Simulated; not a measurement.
Cost and result up the ladder for Ag(IH)Br (C3H4AgBrN2) (11 atoms). The state is a singlet with charge 0. Geometry: PBE0-D4/def2-SVP.

Cartesian coordinates in Å:
```
Ag 0.582 2.539 0.540
Br 1.108 4.845 1.030
C 0.129 0.558 0.119
C 0.003 -1.706 0.228
C -0.695 -1.312 -0.870
N 0.486 -0.550 0.801
N -0.597 0.062 -0.905
H 1.049 -0.509 1.641
H 0.188 -2.695 0.636
H -1.240 -1.889 -1.611
H -1.014 0.656 -1.609
```

The program on 4 threads of Arm Neoverse V1 on a shared host. Times are rough, and most runs start from the orbitals of an earlier one. PBE0-D4/def2-TZVP serves as the yardstick here, not as an exact answer. Differences are given only for rows in sets of like size (and for xTB, whose basis is part of the method), since another set adds its own error. Binding counts from free atoms at the same level (Ag doublet, Br doublet, C triplet, N quartet, H doublet; other spins of the atoms weren't run), without zero-point energy or a counterpoise term.

In the def2 sets Ag takes a core potential; there is no spin–orbit coupling. Correlated methods freeze 14 core orbitals; core or outer-core shells of Ag, Br are correlated, in sets that lack core-valence functions. No other spin state of charge 0 was run.

Correlated methods converge slowly with the basis.

| level | functions | wall time | binding energy per atom (eV) | difference from PBE0-D4/def2-TZVP (eV) | remarks |
| --- | --- | --- | --- | --- | --- |
| PBE-D4/def2-SVP | 153 | 2.9 s | 4.38 | – | – |
| PBE0-D4/def2-SVP | 153 | 3.9 s | 4.24 | – | – |
| revPBE-D4/def2-TZVP | 267 | 4.9 s | 4.17 | -0.01 | – |
| PBE-D4/def2-TZVP (with forces) | 267 | 6 s | 4.31 | 0.13 | – |
| HF/def2-TZVP | 267 | 8.5 s | 2.73 | -1.45 | – |
| MP2/def2-TZVP | 267 | 9 s | 4.10 | -0.08 | test for broken spin undecided |
| PBE0-D4/def2-TZVP | 267 | 11 s | 4.18 | 0.00 | – |
| r2SCAN-D4/def2-TZVP | 267 | 11 s | 4.15 | -0.03 | – |
| B97M-V/def2-TZVP | 267 | 22 s | 4.10 | -0.07 | – |
